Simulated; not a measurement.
Reactions of H$_{7}$SbSi$_{2}$ (`[SiH3][SbH][SiH3]`).

Isolated molecules relaxed with PBE0-D4/def2-TZVP; ΔE leaves out vibrations. CCSD(T)/CBS adds triple-zeta CCSD(T) − MP2 to the extrapolated MP2 energy (def2 sets, frozen cores). This one scheme is used for every species. Functionals use def2-TZVPP. B3LYP here is the variant with VWN-RPA as its local correlation; programs differ in this. Elements past krypton have def2 core potentials. For Ga, In, Sb, Sn outer-core shells are correlated without core-valence functions, which leaves a few kJ/mol of doubt a bond. Scalar relativity is left out up to krypton. Each species was taken in one conformer, which may not be the lowest.

```tsv
reaction	CCSD(T)/CBS(def2) (kJ/mol)
`[SiH3][SbH][SiH3]` + `NC(O)O` → `OC(O)N[SiH3]` + `[SiH3][SbH2]`	6
`[SiH3][SbH][SiH3]` + `COCS` → `COCS[SiH3]` + `[SiH3][SbH2]`	?
`[SiH3][SbH][SiH3]` + `C1NCS1` → `[SiH3]N1CSC1` + `[SiH3][SbH2]`	-1
`[SiH3][SbH][SiH3]` + `[OH][Ga]([OH])[SH]` → `[OH][Ga]([SH])[O][SiH3]` + `[SiH3][SbH2]`	-56
`[SiH3][SbH][SiH3]` + `SC1CO1` → `[SiH3]SC1CO1` + `[SiH3][SbH2]`	-15
`[SiH3][SbH][SiH3]` + PH₃ → `[SiH3]P` + `[SiH3][SbH2]`	24
`[SiH3][SbH][SiH3]` + `[CH3][In]([NH2])[OH]` → `[CH3][In]([NH2])[O][SiH3]` + `[SiH3][SbH2]`	-69
`[SiH3][SbH][SiH3]` + `[SiH3]C1=CN1` → `[SiH3]C1=CN1[SiH3]` + `[SiH3][SbH2]`	?
`[SiH3][SbH][SiH3]` + `B[SiH2][SiH3]` → `B[SiH2][SiH2][SiH3]` + `[SiH3][SbH2]`	35
`[SiH3][SbH][SiH3]` + `[SiH3][O][SnH3]` → `[SiH3][SiH2][O][SnH3]` + `[SiH3][SbH2]`	?
```

(1) Fill in the missing values. (Best estimate.)

Largest T1 diagnostic: 0.015, for `[CH3][In]([NH2])[OH]`.

## Answers

(1) The calculation gave: `[SiH3][SbH][SiH3]` + `COCS` → `COCS[SiH3]` + `[SiH3][SbH2]`: -13.7 kJ/mol; `[SiH3][SbH][SiH3]` + `[SiH3]C1=CN1` → `[SiH3]C1=CN1[SiH3]` + `[SiH3][SbH2]`: +18.2 kJ/mol; `[SiH3][SbH][SiH3]` + `[SiH3][O][SnH3]` → `[SiH3][SiH2][O][SnH3]` + `[SiH3][SbH2]`: +46.8 kJ/mol.

Wall-clock times of runs on species here (4 to 13 atoms): PBE0-D4/def2-TZVPP single point (22 runs), 0.65 to 4.5 s each on 2 to 4 threads, plus one NVIDIA H100 GPU for one of the runs; PBE0-D4/def2-TZVP vibrational analysis (14 runs), 8.5 s to 3 min each on 2 to 4 threads, plus one NVIDIA H100 GPU for one of the runs. They ran on various AMD EPYC, Arm Neoverse and Intel Xeon processors (where recorded). Some hosts and some GPUs were shared with other jobs. The program was a development build.
